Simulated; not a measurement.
A set of 12 reactions (redistribution), with CCSD(T)/CBS values in kJ/mol:

```json
{"reaction": "`[NH2][GeH2][SiH2]Cl` + `N[SiH]1N=C1F` → `N[SiH2][GeH2][NH2]` + `FC1=N[SiH]1Cl`", "ΔE": "31.8"}
{"reaction": "`BC([SiH3])[SiH2]Cl` + `BN` → `BB` + `NC([SiH3])[SiH2]Cl`", "ΔE": "287.9"}
{"reaction": "`[NH2][GeH2][SiH2]Cl` + `N[SiH2][Si](N)(O)O` → `[NH2][GeH2][Si](N)(O)O` + `N[SiH2][SiH2]Cl`", "ΔE": "-4.9"}
{"reaction": "`[SiH3][CH]1[NH][AlH]1` + `B[SiH2]C(B)F` → `B[SiH2][CH]1[NH][AlH]1` + `BC(F)[SiH3]`", "ΔE": "7.3"}
{"reaction": "`[F][AlH][SH]` + `O[Si]1(F)C[Se]1` → `[OH][Al]([F])[SH]` + `F[SiH]1C[Se]1`", "ΔE": "-34.4"}
{"reaction": "`[SiH3][SiH]1[SiH2]S1` + `NC1=C[SiH]1N` → `N[SiH]1[SiH2]S1` + `NC1=C[SiH]1[SiH3]`", "ΔE": "19.8"}
{"reaction": "`[F][GeH]1[O][SiH2]1` + `N[SiH2][SiH2][SiH3]` → `[O]1[SiH2][GeH2]1` + `N[SiH2][SiH](F)[SiH3]`", "ΔE": "-48.7"}
{"reaction": "`BN[SiH2]OC` + `O[SiH2][SiH]([SiH3])Cl` → `B[SiH]([SiH3])Cl` + `CO[SiH2]N[SiH2]O`", "ΔE": "72.1"}
{"reaction": "`FB1O[SiH2]1` + `[OH][SnH2][F]` → `OB1O[SiH2]1` + `[F][SnH2][F]`", "ΔE": "-22.8"}
{"reaction": "`NC[SiH2]S[SiH3]` + `CBO` → `O[SiH2]S[SiH3]` + `CBCN`", "ΔE": "35.9"}
{"reaction": "`CC[Si](F)(F)Cl` + `[CH3][GeH3]` → `F[SiH](F)Cl` + `C[CH2][GeH2][CH3]`", "ΔE": "25.1"}
{"reaction": "`CC[O][InH][CH3]` + `C[Se][SiH](O)F` → `CC[O][InH2]` + `CO[SiH](F)[Se]C`", "ΔE": "95.3"}
```

Isolated molecules relaxed with PBE0-D4/def2-TZVP; ΔE leaves out vibrations. CBS: MP2 limit from def2 TZ/QZ plus the TZ coupled-cluster correction, frozen cores. This one scheme is used for every species. DFT in def2-TZVPP. B3LYP here is the variant with VWN-RPA as its local correlation; programs differ in this. Elements past krypton have def2 core potentials. For Ge, In, Se, Sn outer-core shells are correlated without core-valence functions, which leaves a few kJ/mol of doubt a bond. Scalar relativity is left out up to krypton. One conformer a species, not always the lowest. Close contacts that the SMILES don't draw, and that count in the energies: F···B 1.87 Å in `B[SiH2]C(B)F`.

Task: Give the mean, mean absolute and largest difference (level minus CCSD(T)/CBS, kJ/mol) for: PBE0-D4, ωB97X-V, PBE, r2SCAN, PBE0, B3LYP, MP2/def2-TZVPP, CCSD/def2-TZVPP, HF/def2-QZVPP, MP2/def2-QZVPP, SCS-MP2/def2-QZVPP, HF/CBS(def2), MP2/CBS(def2), CCSD/CBS(def2). (Best estimate.)

Result: the program gave:
```tsv
level	mean	mean absolute	largest
PBE0-D4	0.9	4.7	8.9
ωB97X-V	-0.7	3.8	-11.8
PBE	1.1	6.8	17.3
r2SCAN	0.2	3.9	8.6
PBE0	0.8	4.4	11.9
B3LYP	-1.2	4.3	10.6
MP2/def2-TZVPP	2.3	3.6	13.1
CCSD/def2-TZVPP	-0.6	1.7	-4.9
HF/def2-QZVPP	-5.8	10.0	-34.5
MP2/def2-QZVPP	1.8	2.9	12.6
SCS-MP2/def2-QZVPP	-0.2	1.7	4.4
HF/CBS(def2)	-5.8	10.1	-34.5
MP2/CBS(def2)	1.7	3.0	12.1
CCSD/CBS(def2)	-1.2	1.9	-6.4
```

The largest T1 diagnostic in the set is 0.016, for `CC[O][InH2]` (customary mark 0.02).

CCSD(T)/CBS is a level of theory with its own doubt, and the functionals carry their triple-zeta basis error, so these figures describe this set and don't rank the functionals.

Wall-clock times of runs on species here (5 to 15 atoms): PBE0-D4/def2-TZVPP single point (47 runs), 0.65 to 7.5 s each on 2 to 4 threads, plus one NVIDIA H100 GPU for 6 of the runs; wB97X-V/def2-TZVPP single point (47 runs), 1.8 to 18 s each on 2 to 4 threads, plus one NVIDIA H100 GPU for 6 of the runs; MP2/def2-QZVPP single point (45 runs), 3.2 to 42 s each on 2 to 4 threads, plus one NVIDIA H100 GPU for 7 of the runs; CCSD(T)/def2-TZVPP single point (47 runs), 2.1 s to 15 min each on 2 to 4 threads, plus one NVIDIA H100 GPU for 8 of the runs; PBE0-D4/def2-TZVP vibrational analysis (27 runs), 9 s to 5.3 min each on 2 to 4 threads, plus one NVIDIA H100 GPU for one of the runs; CCSD(T)/def2-QZVPP single point (2 runs), 18 s to 4.3 min each on 2 threads. They ran on various AMD EPYC, Arm Neoverse and Intel Xeon processors (where recorded). Some hosts and some GPUs were shared with other jobs. The program was a development build.
